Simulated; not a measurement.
Task: The table gives one normalised radial function P(r) = r R(r) (large component) of Mc23+ in [Xe] 4f14 5d10 5f(5/2: 6, 7/2: 6) 6s1 6p(1/2: 1, 3/2: 0) (r in bohr). Method: Dirac Kohn-Sham, relativistic LDA (MacDonald-Vosko exchange, VWN5 correlation), spin-unpolarised, spherical densities, finite nucleus; Fermi nuclear charge, rms radius 6.1 fm (estimated from 0.836 A^(1/3) + 0.57 fm); computed with a radial shooting solver on a logarithmic mesh with Libxc functionals.

r,P
0.002031,0.0000
0.002688,0.0000
0.003556,0.0000
0.004705,0.0000
0.006225,0.0001
0.008237,0.0003
0.0109,0.0009
0.01442,0.0024
0.01893,0.0062
0.02504,0.0158
0.03314,0.0384
0.04384,0.0877
0.05801,0.1848
0.07676,0.3511
0.1016,0.5825
0.1344,0.8049
0.1778,0.8466
0.2352,0.5116
0.3113,-0.2215
0.4118,-1.0379
0.5406,-1.4438
0.7153,-1.2549
0.9464,-0.7104
1.252,-0.2439
1.657,-0.0438
2.192,-0.0034
2.9,-0.0001

Which n and l does it have? It may be an empty orbital.

Result: n = 5, l = 3: the number of nodes gives n - l - 1 = 1, the rise at small r points to l (this Dirac orbital starts outside the nucleus as r^gamma with gamma = sqrt((l + 1)^2 - (Z/c)^2) = 3.91; the j = 7/2 orbital of l + 1 starts with the same power, but with a smaller coefficient, and then steepens), and the extent must fit the shell. The curve is that of 5f7/2; the two j differ most near the nucleus, where j = l - 1/2 has the larger amplitude, and in heavy atoms j = l - 1/2 is also the more compact. 5f7/2: eigenvalue -585.50 eV, 1 radial node at r = 0.289 bohr, <r> = 0.615 bohr, 90 % of the charge inside 0.901 bohr.

Time and hardware: the calculation behind this took 0.17 s of wall time on one thread (processor not recorded).
